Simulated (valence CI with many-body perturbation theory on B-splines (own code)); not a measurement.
## Forbidden lines of Og³⁶⁺

Method: relativistic CI+MBPT: four valence electrons over a frozen Dirac-Fock core [Xe] 4f14 5d10, a basis of 7 s, 7 p, 7 d, 7 f, 4 g, 2 h functions for each j, with the one-electron correlation potential Σ1 (screened to all orders), the two-electron term Σ2, the three-electron term Σ3, Breit, model QED; selected single and double excitations, second order for the rest, scaled by the run's own slope (own B-spline code, finite nucleus).

No measured spectrum was set against this ion. As an estimate, large intervals hold to a few tenths of a per cent, small ones and those within an open d or f shell to about a per cent. The start configuration was taken from a lighter ion of the sequence.

Lines 1 to 50 of 120 in falling wavelength, among levels below 572530 cm⁻¹, chosen from the decays that carry over 1 % of a level's rate. Wavelengths and rates use the calculated energies. Electric multipoles are in the length gauge, E1 and E2 with the static RPA response of the core. Weak lines are less certain than strong ones. Lines between different terms over intervals too small for the method are left out, as are lines whose strength nearly cancels.

Levels are named by their leading jj configuration (3d3/2^4 stands for four electrons in 3d with j = 3/2), which in mixed levels can hold well under half, so a name can repeat and another be missing. Letters in brackets count levels of one name in rising energy.

```tsv
λ vac (nm)	Upper	Lower	Type	A (s⁻¹)	Branch %
3437	(5f5/2^3 5f7/2) J=8	(5f5/2^3 5f7/2) J=7	M1	1.86e-01	100.0
2431	(5f5/2^3 5f7/2) J=7	(5f5/2^3 5f7/2) J=6 [a]	M1	9.55e-01	100.0
778.0	(5f5/2^3 5f7/2) J=5 [c]	(5f5/2^3 5f7/2) J=4 [c]	M1	1.92e+01	1.1
776.7	(5f5/2^3 5f7/2) J=3 [c]	(5f5/2^3 5f7/2) J=4 [c]	M1	2.54e+01	2.2
445.4	(5f5/2^4) J=2	(5f5/2^4) J=4	E2	9.28e-03	100.0
441.4	(5f5/2^3 5f7/2) J=6 [a]	(5f5/2^3 5f7/2) J=5 [a]	M1	2.29e+02	98.8
428.4	(5f5/2^3 5f7/2) J=5 [b]	(5f5/2^3 5f7/2) J=6 [a]	M1	3.14e+01	1.6
415.0	(5f5/2^2 5f7/2^2) J=8 [b]	(5f5/2^2 5f7/2^2) J=7 [a]	M1	1.13e+02	1.5
399.7	(5f5/2^3 5f7/2) J=2 [c]	(5f5/2^3 5f7/2) J=1 [b]	M1	2.48e+02	9.7
340.8	(5f5/2^3 5f7/2) J=4 [b]	(5f5/2^3 5f7/2) J=3 [b]	M1	2.01e+02	16.6
305.8	(5f5/2^3 5f7/2) J=5 [b]	(5f5/2^3 5f7/2) J=4 [a]	M1	2.01e+02	10.2
303.8	(5f5/2^3 5f7/2) J=4 [b]	(5f5/2^3 5f7/2) J=3 [a]	M1	2.29e+01	1.9
296.7	(5f5/2^3 5f7/2) J=4 [c]	(5f5/2^3 5f7/2) J=5 [b]	M1	1.20e+02	4.6
293.3	(5f5/2^3 5f7/2) J=5 [c]	(5f5/2^3 5f7/2) J=4 [b]	M1	2.25e+02	12.4
293.1	(5f5/2^3 5f7/2) J=3 [c]	(5f5/2^3 5f7/2) J=4 [b]	M1	4.08e+01	3.5
270.8	(5f5/2^3 5f7/2) J=6 [b]	(5f5/2^3 5f7/2) J=5 [b]	M1	6.88e+01	17.7
241.1	(5f5/2^2 5f7/2^2) J=6 [b]	(5f5/2^2 5f7/2^2) J=6 [a]	M1	2.06e+02	1.6
221.4	(5f5/2^3 5f7/2) J=4 [b]	(5f5/2^3 5f7/2) J=4 [a]	M1	2.53e+01	2.1
217.4	(5f5/2^3 5f7/2) J=5 [b]	(5f5/2^3 5f7/2) J=5 [a]	M1	1.54e+02	7.8
214.8	(5f5/2^3 5f7/2) J=5 [c]	(5f5/2^3 5f7/2) J=5 [b]	M1	8.49e+01	4.7
197.7	(5f5/2^3 5f7/2) J=4 [c]	(5f5/2^3 5f7/2) J=3 [b]	M1	1.40e+03	53.9
197.6	(5f5/2^4) J=0	(5f5/2^4) J=2	E2	2.35e+00	100.0
178.8	(5f5/2^3 5f7/2) J=3 [c]	(5f5/2^3 5f7/2) J=2 [b]	M1	1.15e+02	9.8
178.1	(5f5/2^3 5f7/2) J=6 [b]	(5f5/2^3 5f7/2) J=7	M1	1.22e+02	31.5
177.9	(5f5/2^3 5f7/2) J=2 [c]	(5f5/2^3 5f7/2) J=2 [b]	M1	3.15e+02	12.3
175.8	(5f5/2^2 5f7/2^2) J=5 [b]	(5f5/2^3 5f7/2) J=6 [b]	M1	2.20e+02	1.4
171.1	(5f5/2^3 5f7/2) J=4 [b]	(5f5/2^3 5f7/2) J=5 [a]	M1	5.23e+01	4.3
165.9	(5f5/2^3 5f7/2) J=6 [b]	(5f5/2^3 5f7/2) J=6 [a]	M1	2.62e+01	6.7
159.8	(5f5/2^2 5f7/2^2) J=4 [c]	(5f5/2^3 5f7/2) J=4 [c]	M1	1.32e+03	4.5
157.6	(5f5/2^3 5f7/2) J=3 [c]	(5f5/2^3 5f7/2) J=3 [b]	M1	3.30e+02	28.3
156.9	(5f5/2^3 5f7/2) J=2 [c]	(5f5/2^3 5f7/2) J=3 [b]	M1	2.92e+01	1.1
151.1	(5f5/2^3 5f7/2) J=3 [c]	(5f5/2^3 5f7/2) J=2 [a]	M1	4.12e+02	35.3
150.6	(5f5/2^3 5f7/2) J=4 [c]	(5f5/2^3 5f7/2) J=4 [a]	M1	4.04e+02	15.6
150.5	(5f5/2^3 5f7/2) J=2 [c]	(5f5/2^3 5f7/2) J=2 [a]	M1	2.05e+02	8.0
149.2	(5f5/2^3 5f7/2) J=3 [c]	(5f5/2^3 5f7/2) J=3 [a]	M1	4.60e+01	3.9
148.5	(5f5/2^3 5f7/2) J=2 [c]	(5f5/2^3 5f7/2) J=3 [a]	M1	1.36e+02	5.3
143.1	(5f5/2^3 5f7/2) J=5 [c]	(5f5/2^3 5f7/2) J=6 [a]	M1	7.29e+01	4.0
141.4	(5f5/2^2 5f7/2^2) J=0 [a]	(5f5/2^3 5f7/2) J=1 [b]	M1	1.55e+03	17.5
134.4	(5f5/2^2 5f7/2^2) J=5 [a]	(5f5/2^3 5f7/2) J=5 [b]	M1	3.87e+03	12.3
130.8	(5f5/2^2 5f7/2^2) J=4 [b]	(5f5/2^3 5f7/2) J=4 [b]	M1	1.68e+03	7.5
130.2	(5f5/2^2 5f7/2^2) J=6 [a]	(5f5/2^3 5f7/2) J=6 [a]	M1	3.42e+03	8.2
126.2	(5f5/2^3 5f7/2) J=5 [c]	(5f5/2^3 5f7/2) J=4 [a]	M1	2.77e+02	15.3
126.1	(5f5/2^3 5f7/2) J=3 [c]	(5f5/2^3 5f7/2) J=4 [a]	M1	3.99e+01	3.4
125.5	(5f5/2^3 5f7/2) J=4 [c]	(5f5/2^3 5f7/2) J=5 [a]	M1	3.58e+01	1.4
124.6	(5f5/2^3 5f7/2) J=1 [b]	(5f5/2^4) J=0	M1	1.33e+04	92.0
123.9	(5f5/2^3 5f7/2) J=1 [a]	(5f5/2^4) J=2	M1	1.02e+04	100.0
120.6	(5f5/2^3 5f7/2) J=6 [b]	(5f5/2^3 5f7/2) J=5 [a]	M1	1.70e+02	43.7
119.3	(5f5/2^2 5f7/2^2) J=4 [c]	(5f5/2^3 5f7/2) J=4 [b]	M1	4.81e+02	1.6
117.1	(5f5/2^2 5f7/2^2) J=7 [a]	(5f5/2^3 5f7/2) J=7	M1	8.19e+03	37.6
117.0	(5f5/2^3 5f7/2) J=5 [a]	(5f5/2^4) J=4	M1	2.23e+04	100.0
```

Time and hardware: the calculation behind this needed 4.1 min (wall time) on one thread of Intel Xeon at 2.3 GHz. The host was shared with other jobs, which can slow a run.
